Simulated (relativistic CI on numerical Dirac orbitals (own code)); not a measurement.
## Slater and spin-orbit integrals, Cm³⁴⁺

Computed by Dirac-Coulomb-Breit CI, separate exchange-only KLI orbitals for each configuration, QED by a radiative potential, unscaled Slater integrals (own radial code, finite nucleus).

Slater integrals F^k, G^k are unscaled and averaged over j, outside the closed core [Kr] 4d10; ζ comes from projecting the Hamiltonian with its Breit term on Σ l·s of the shell.

- 4f¹⁴5s5p: G^1(5s,5p) = 219810, ζ(5p) = 520130 cm⁻¹; <r>(5s) = 0.5637, <r^2>(5s) = 0.3544, <r>(5p) = 0.6075, <r^2>(5p) = 0.4132 (bohr units).
- 4f¹⁴5s5d: G^2(5s,5d) = 151990, ζ(5d) = 57194 cm⁻¹; <r>(5s) = 0.5637, <r^2>(5s) = 0.3543, <r>(5d) = 0.653, <r^2>(5d) = 0.4797 (bohr units).
- 4f¹⁴5s5f: G^3(5s,5f) = 112600, ζ(5f) = 10285 cm⁻¹; <r>(5s) = 0.5635, <r^2>(5s) = 0.3541, <r>(5f) = 0.6881, <r^2>(5f) = 0.5375 (bohr units).

Averages of the first 10 configurations, taken without configuration mixing, which lowers the lowest level and can move excited configurations by several eV; other configurations of the list can lie among them:

```
Configuration  Parity  States  Average energy above the lowest level (eV)
      4f¹⁴5s²    even       1                                         1.1
     4f¹⁴5s5p     odd      12                                       137.4
     4f¹⁴5s5d    even      20                                       301.1
     4f¹⁴5s5f     odd      28                                       456.0
    4f¹³5s²5p    even      84                                       335.7
     4f¹⁴5p5d     odd      60                                       441.8
     4f¹⁴5s5g    even      36                                       590.5
    4f¹³5s²5d     odd     140                                       502.8
      4f¹⁴5p²    even      15                                       281.2
      4f¹³5p³    even     280                                       623.8
```

The calculation behind this needed 4.5 s on one thread of Arm Neoverse N1. The host was shared with other jobs, which can slow a run.
